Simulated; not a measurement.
Values are calculated unless marked as measured or tabulated.
Ds, 110 electrons, occupied as [Rn] 5f14 6d9 7s1 (a chosen configuration; the ground configuration is not known). Code: a radial shooting solver on a logarithmic mesh with Libxc functionals. Model: Dirac Kohn-Sham, PW91, spin-unpolarised, spherical densities, finite nucleus; open shells fill j = l - 1/2 first; Fermi nuclear charge, rms radius 6.05 fm (estimated from 0.836 A^(1/3) + 0.57 fm). Some entries of the table are withheld. Estimate them.

orbital,occ.,eigenvalue (eV),r(max) (bohr),<r^2> (bohr^2)
1s1/2,2,-182202.4,0.005544,0.0001504
2s1/2,2,-36681.53,0.03588,0.002141
2p1/2,2,-35725.73,0.02367,(1)
2p3/2,4,-25939.37,0.03533,(2)
3s1/2,2,-9768.492,0.1030,0.01411
3p1/2,2,-9298.822,0.09383,0.01234
3p3/2,4,-6943.380,0.1165,0.01831
3d3/2,4,-6201.580,0.08816,0.01342
3d5/2,6,-5789.658,0.09374,0.01495
4s1/2,2,-2752.921,0.2282,0.06356
4p1/2,2,-2523.746,0.2225,0.06174
4p3/2,4,-1857.951,0.2640,0.08599
4d3/2,4,-1499.399,0.2501,0.08191
4d5/2,6,-1389.735,0.2609,0.08888
4f5/2,6,-918.5801,0.2139,0.07670
4f7/2,8,-886.5758,0.2184,0.07977
5s1/2,2,-694.1525,0.4561,0.2480
5p1/2,2,-592.7872,0.4607,(3)
5p3/2,4,-405.3176,0.5397,(4)
5d3/2,4,-257.2218,0.5597,0.4076
5d5/2,6,-230.3949,0.5824,0.4437
6s1/2,2,-116.9604,0.9143,1.067
6p1/2,2,-81.7393,0.9642,1.240
5f5/2,6,-57.7883,0.6347,0.6487
5f7/2,8,-52.4299,0.6478,0.6824
6p3/2,4,-45.2519,1.165,1.897
7s1/2,1,-8.0497,2.231,8.059
6d3/2,4,-7.2712,1.444,4.005
6d5/2,5,-4.8730,1.545,4.975
7p1/2,0,-2.3626,2.796,16.09

Answer. 
(1) 2p1/2 <r^2> (bohr^2): 0.001388
(2) 2p3/2 <r^2> (bohr^2): 0.002537
(3) 5p1/2 <r^2> (bohr^2): 0.2581
(4) 5p3/2 <r^2> (bohr^2): 0.3571

Time and hardware: the calculation behind this took 0.24 s of wall time on one thread of Arm Neoverse V2. The host was shared with other jobs.
